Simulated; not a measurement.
This geometry of CH2FOSi (6 atoms, charge 0, multiplicity 2) is a first-order saddle point.

The calculation used UKS BHLYP-D4/6-31G*.

```xyz
6
Properties=species:S:1:pos:R:3
C -0.786 1.001 -0.717
Si -0.043 -0.341 -0.141
O 1.362 -0.430 0.666
F -0.700 -1.784 -0.148
H -1.211 1.807 -1.265
H 1.379 -0.253 1.605
```

(1) Which two structures does it join? (They come from a converged band through this point; their orientation in space is the band's.)

(2) How far does it lie above each of them?

Results:

(1) No bond is made or broken. The dihedral F4–Si2–O3–H6 goes from 180 to 7°.

First end point:

```xyz
6
Properties=species:S:1:pos:R:3
C -0.713 0.967 -0.692
Si -0.119 -0.425 -0.077
O 1.080 -0.645 0.992
F -0.613 -1.882 -0.424
H -1.143 1.840 -1.121
H 1.509 0.145 1.321
```

Last end point:

```xyz
6
Properties=species:S:1:pos:R:3
C -0.803 1.024 -0.866
Si -0.101 -0.181 -0.012
O 1.100 -0.061 1.070
F -0.356 -1.730 -0.251
H -1.384 1.815 -1.274
H 1.543 -0.867 1.333
```

(2) 0.100 eV above the first and 0.069 eV above the second. This is the barrier of this one path; another mechanism may lie lower.

The run took 6 min on 1 thread of Arm Neoverse V1, with other jobs on the host, peak memory 0.16 GiB.
